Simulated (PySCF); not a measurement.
rhenium atom (Re), sextet (core potentials on Re).

PySCF was given this input:
```python
from pyscf import gto, scf, dft

mol = gto.Mole()
mol.atom = '''
    Re    0.000000    0.000000    0.000000
'''
mol.basis = 'def2-svp'
mol.ecp = {'Re': 'def2-svp'}
mol.charge = 0
mol.spin = 5
mol.verbose = 4
mol.build()

mf = dft.UKS(mol)
mf.xc = 'b3lyp'
mf.disp = 'd4'
mf.kernel()
mf.analyze()
```

Q: Predict the <S^2> from PySCF with B3LYP-D4/def2-SVP.

A: 8.761

Q: Predict the total energy from B3LYP-D4/def2-SVP.

A: -78.1995 Eh

Q: Estimate the HOMO energy that B3LYP-D4/def2-SVP returns for this input.

A: -5.48 eV

Q: Predict the number of basis functions from B3LYP-D4/def2-SVP.

A: 32

These values belong to the state on which the SCF converged, which isn't shown to be the lowest.
